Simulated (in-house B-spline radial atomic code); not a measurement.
Checks on a self-consistent run for Rf⁴⁺, [Xe] 4f14 5d10 5f14 6s2 (6p1/2)2 (6p3/2)3 (6g7/2)1. Computed with an all-electron radial atomic-structure program (B-spline basis): Dirac-Hartree-Fock, average of the jj configuration, Fermi nucleus of rms radius 5.95324 fm.

```csv
orbital,q,ε (Eh),<1/r>,<r²>,small-component weight
1s1/2,2,-5810.88778,155.765,0.000181324,0.17074
2s1/2,2,-1149.46303,40.6545,0.00261109,0.04134
2p1/2,2,-1112.98163,40.7546,0.00174103,0.041657
2p3/2,4,-848.46212,26.2986,0.00289082,0.033145
3s1/2,2,-306.11692,14.5192,0.017028,0.014433
3p1/2,2,-289.26170,14.4516,0.0150858,0.01443
3p3/2,4,-225.88127,10.6197,0.0210518,0.011935
3d3/2,4,-200.04422,10.5009,0.0155897,0.011791
3d5/2,6,-188.34513,9.84052,0.0171371,0.011219
4s1/2,2,-86.67745,6.20284,0.0771756,0.0054583
4p1/2,2,-78.71338,6.09987,0.0757881,0.0053662
4p3/2,4,-61.01931,4.82362,0.100078,0.0044612
4d3/2,4,-48.59473,4.64538,0.0966432,0.0042231
4d5/2,6,-45.51635,4.41174,0.103934,0.0040094
4f5/2,6,-29.16519,4.17336,0.0920228,0.0036421
4f7/2,8,-28.30072,4.08613,0.0953049,0.0035533
5s1/2,2,-22.64788,2.79918,0.314124,0.0018972
5p1/2,2,-19.21431,2.68779,0.332607,0.0017923
5p3/2,4,-14.52277,2.20422,0.438248,0.0014429
5d3/2,4,-9.45123,1.98567,0.520692,0.0012127
5d5/2,6,-8.74395,1.89151,0.562325,0.0011328
5f5/2,6,-2.93214,1.44873,0.958313,0.00070396
5f7/2,8,-2.80963,1.4097,1.00983,0.00067204
6s1/2,2,-5.13614,1.19369,1.45717,0.00049443
6p1/2,2,-3.97416,1.09104,1.71223,0.00042372
6p3/2,3,-3.09723,0.887966,2.37888,0.00030282
6g7/2,1,-0.34944,0.14234,85.2028,9.7535e-06
```

Electron-electron repulsion V_ee = 13378.9895 hartree.

(1) What total energy follows from the eigenvalues?

(2) Does the Dirac virial theorem hold?

(3) What diamagnetic shielding (Lamb formula) and susceptibility (Langevin formula) do the radii give?

Answers

(1) The eigenvalues count the repulsion twice, so E = Σqε - V_ee = -25308.792 - 13378.990 = -38687.781 hartree; the run printed -38687.781.

(2) For a point nucleus E = -2c²Σq·w, with w the small-component weight. Here Σq·w = 1.0279 and c = 137.0360, so the ratio E/(-2c²Σq·w) is 1.002158; the finite nucleus accounts for the departure from 1.

(3) σ = (α²/3)Σq<1/r> = 994.118/(3·137.036²) = 17646 ppm, and χ = -0.79199×10⁻⁶·Σq<r²> = -98.5×10⁻⁶ cm³/mol with Σq<r²> = 124.38 bohr². Both are non-relativistic formulas without the paramagnetism of open shells; for so heavy an element the full relativistic shielding is larger by tens of per cent and can be twice as large.

The run behind this took 1.9 s of wall time on one thread (processor not recorded).
